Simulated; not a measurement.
Species: Bh+. Configuration: [Rn] 5f14 6d4 7s2. All-electron calculation, Dirac Kohn-Sham, Slater X-alpha with alpha = 0.667, spin-unpolarised, spherical densities, finite nucleus; open shells fill j = l - 1/2 first; Fermi nuclear charge, rms radius 5.97 fm (estimated from 0.836 A^(1/3) + 0.57 fm). Program: a radial shooting solver on a logarithmic mesh with Libxc functionals.

Normalised radial functions P(r) = r R(r) (large component), r in bohr:

r	6p1/2	5f7/2
0.001028	0.0315	0.0000
0.001197	0.0355	0.0000
0.001404	0.0403	0.0000
0.001635	0.0456	0.0000
0.001918	0.0519	0.0000
0.002233	0.0588	0.0000
0.002621	0.0671	0.0000
0.003051	0.0762	0.0000
0.00358	0.0872	0.0000
0.004168	0.0990	0.0000
0.004891	0.1131	0.0000
0.005694	0.1280	0.0000
0.006682	0.1451	0.0001
0.007779	0.1626	0.0001
0.009129	0.1815	0.0002
0.01063	0.1991	0.0004
0.01247	0.2155	0.0008
0.01452	0.2272	0.0013
0.01704	0.2325	0.0023
0.01984	0.2274	0.0040
0.02328	0.2075	0.0068
0.0271	0.1712	0.0113
0.0318	0.1122	0.0189
0.03702	0.0362	0.0303
0.04344	-0.0603	0.0489
0.05058	-0.1580	0.0753
0.05935	-0.2502	0.1155
0.0691	-0.3063	0.1684
0.08108	-0.3080	0.2419
0.09439	-0.2387	0.3284
0.1108	-0.0897	0.4322
0.129	0.1006	0.5325
0.1513	0.2992	0.6208
0.1762	0.4192	0.6642
0.2067	0.4076	0.6389
0.2407	0.2404	0.5256
0.2824	-0.0628	0.3031
0.3288	-0.3752	0.0059
0.3859	-0.5933	-0.3593
0.4492	-0.5899	-0.7012
0.5271	-0.3329	-0.9922
0.6137	0.0859	-1.1575
0.7202	0.5685	-1.1961
0.8384	0.9291	-1.1179
0.9839	1.1131	-0.9518
1.145	1.0905	-0.7557
1.344	0.9123	-0.5484
1.565	0.6746	-0.3756
1.836	0.4292	-0.2330
2.138	0.2452	-0.1365
2.509	0.1175	-0.0709
2.92	0.0502	-0.0345
3.427	0.0171	-0.0143
3.99	0.0051	-0.0054
4.682	0.0011	-0.0016
5.451	0.0002	-0.0004
6.396	0.0000	-0.0001
7.446	0.0000	0.0000
8.738	0.0000	0.0000

6p1/2: eigenvalue -73.019 eV, 4 radial nodes at r = 0.0394, 0.119, 0.274, 0.596 bohr, <r> = 1.15 bohr, 90 % of the charge inside 1.64 bohr. 5f7/2: eigenvalue -40.845 eV, 1 radial node at r = 0.330 bohr, <r> = 0.845 bohr, 90 % of the charge inside 1.30 bohr.

Timing: the calculation behind this took 0.23 s of wall time on one thread (processor not recorded).
